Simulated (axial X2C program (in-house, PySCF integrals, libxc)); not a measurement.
**FlO: from the spin-free to the two-component result in a model world with the speed of light multiplied by 1.5**

Computed with an in-house all-electron X2C program for linear molecules (integrals from PySCF). Spin-free means the one-electron spin-free X2C Hamiltonian; two-component (2c) means X2C with spin–orbit coupling and atomic mean-field two-electron Coulomb and Gaunt terms, so the difference of the two also holds small scalar two-electron terms; the speed of light was multiplied by 1.5, so these are model numbers, not those of the real molecule. Basis: Fl dyall-v2z [12s13p11d6f], O dyall-v2z [5s5p1d] (cores contracted in-house); Gaussian nuclei, density fitting, unrestricted open shells. Masses: Fl 289 u (mass number), O 15.995 u.

Spin-free state: M_S = 0, Λ = 0 (closed shell); fragments Fl + O.

```
level  Re (Å)  ωe (cm⁻¹)  De (eV)  μ (D)
 TPSS   2.082      667.1    4.661  -5.16
  LDA   2.060      684.9    5.960  -4.96
```

Dipoles are positive if O is the positive end.

Two-component determinant lowest at the distance of the search:

Ω = 0 (closed shell); fragments Fl + O.

```csv
level,Re (Å),ωe (cm⁻¹),De (eV),μ (D)
TPSS,2.083,659.7,3.947,-5.07
LDA,2.061,677.6,4.998,-4.87
```

**Question.** From the two tables, how do the constants change at the TPSS level (2c against spin-free)?

**Answer.** At the TPSS level Re goes up by 0.001 Å and ωe goes down by 7.4 cm⁻¹; De is not compared, since the atomic limits differ or miss part of their spin–orbit lowering.

The state is a single determinant with fixed occupations, the lowest that a limited PBE0 search found. The closed shell is kept restricted, so the energy runs too high when the bond is stretched far. De is counted from the lowest determinant-based energies of the atoms at the same level, without counterpoise correction. In 2c an atomic determinant is not the ground J level, so De misses part of the atomic spin–orbit lowering. This holds for TPSS, LDA. Without a current term, density functionals place determinants with orbital angular momentum somewhat too high.

Timing: 4 timed runs behind this (inputs of 2 atoms) needed 1.9 to 4.9 s of wall time each, on one thread of Intel Xeon at 2.3 GHz. The hosts were shared, so the times are rough.
